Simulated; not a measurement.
Reactions of `O=CO[SiH2]F`.

Gas-phase electronic energies from the program, PBE0-D4/def2-TZVP geometries. CBS: MP2 limit from def2 TZ/QZ plus the TZ coupled-cluster correction, frozen cores. This one scheme is used for every species, atoms too. No spin–orbit coupling; open shells (•) take unrestricted orbitals. Spin–orbit coupling would lower the free atoms: a little for C, F, O, Si. Bonds to Br are less sure, by a few kJ/mol each and by 10 to 20 or more in all where they break to atoms, as the def2 sets lack core-valence functions. Scalar relativity is left out up to krypton. Each species was taken in one conformer, which may not be the lowest.

Task: Order these by ΔE at CCSD(T)/CBS, lowest first. (Estimate.)
A. `O=CO[SiH2]F` + `F[SiH](F)S` → `F[SiH2]S[SiH](F)F` + `O=CO`
B. `O=CO[SiH2]F` → `O=CO` + `F[SiH]`
C. `O=CO[SiH2]F` → C• + F• + 3 H• + 2 O• + Si•
D. `O=CO[SiH2]F` + `BC(=C)O` → `BC(=C)O[SiH2]F` + `O=CO`
E. `O=CO[SiH2]F` + `C=CBr` → `O=CO[SiH3]` + `F/C=C/Br`
F. `O=CO[SiH2]F` + SiH₄ → `O=CO[SiH2][SiH3]` + H–F
G. `O=CO[SiH2]F` + `O[Si](O)(O)O` → `O[Si](O)(O)O[SiH2]F` + `O=CO`
H. `O=CO[SiH2]F` + `C=C(C)CN` → `C=C(C)[SiH2]F` + `NCOC=O`

Result: G (-33.6 kJ/mol), D (-4.4 kJ/mol), A (+25.3 kJ/mol), H (+116.9 kJ/mol), F (+143.8 kJ/mol), E (+235.4 kJ/mol), B (+298.3 kJ/mol), C (+3316.0 kJ/mol).

Largest T1 diagnostic: 0.016, for `O=CO`.

Wall-clock times of runs on species here (2 to 14 atoms): PBE0-D4/def2-TZVP relaxation (18 runs), 0.76 s to 3.6 min each on 2 to 4 threads, plus one NVIDIA H100 GPU for one of the runs; PBE0-D4/def2-TZVP vibrational analysis (14 runs), 1.2 s to 6.5 min each on 2 to 4 threads. They ran on various AMD EPYC, Arm Neoverse and Intel Xeon processors (where recorded). Some hosts and some GPUs were shared, and the program was a development build.
